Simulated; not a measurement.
Ideal-gas functions of ClH$_{5}$InNSi (`N[SiH](Cl)[InH2]`) at 600 K and 1 bar, from a frequency run at PBE0-D4/def2-TZVP.

Molar mass 197.4 g/mol, point group C1 (symmetry number 1), electronic degeneracy 1, moments of inertia 141.307, 475.104, 580.818 u Å². Harmonic wavenumbers (cm⁻¹, unscaled): 64, 104, 130, 216, 287, 310, 361, 442, 487, 502, 605, 688, 804, 873, 916, 1584, 1792, 1811, 2220, 3589, 3686.

Use S(trans) = R[1.5 ln M + 2.5 ln T − 1.1517]; rotational temperatures θ = 24.2544 K / I; S(rot) = R[ln(√π/σ · √(T³/θAθBθC)) + 1.5]; for each mode x = 1.438777 ν̃/T, S = R[x/(eˣ − 1) − ln(1 − e⁻ˣ)] and H = RT x/(eˣ − 1); 1 cm⁻¹ = 0.0119627 kJ/mol; R = 8.31446 J/(mol·K).

**Question.** By hand: the entropy, in J/(mol·K).

**Answer.** Translation 189.3. Rotation: θ = 0.1716, 0.0511, 0.0418 K, giving 129.9. Vibration, mode by mode: 23.91, 19.88, 18.04, 13.88, 11.58, 10.97, 9.77, 8.21, 7.48, 7.26, 5.91, 5.03, 4.04, 3.54, 3.26, 0.91, 0.61, 0.58, 0.26, 0.01, 0.01, in all 155.2. Electronic 0.0. Sum 474.4 J/(mol·K).

**Question.** By hand: H − E and G − E in kJ/mol, counted from the electronic energy.

**Answer.** Zero-point energy ½ × 21471 × 0.0119627 = 128.4; thermal vibration 44.9; translation, rotation and pV give 4 RT = 20.0. H − E = 193.3 kJ/mol, and G − E = 193.3 − 600 × 474.4/1000 = -91.3 kJ/mol.

Vibration gives 33 % of the entropy, 61.8 J/(mol·K) of it from the modes under 150 cm⁻¹: soft modes count most, and the harmonic formula is weakest for them. The sum counts one conformer and one mirror image; others add a mixing term.

Wall times of runs on this molecule (9 atoms): PBE0-D4/def2-TZVP relaxation, 2 min; PBE0-D4/def2-TZVP vibrational analysis, 2.3 min. They ran on 4 threads of Arm Neoverse V1. The hosts were shared, so the times are rough. The program was a development build.
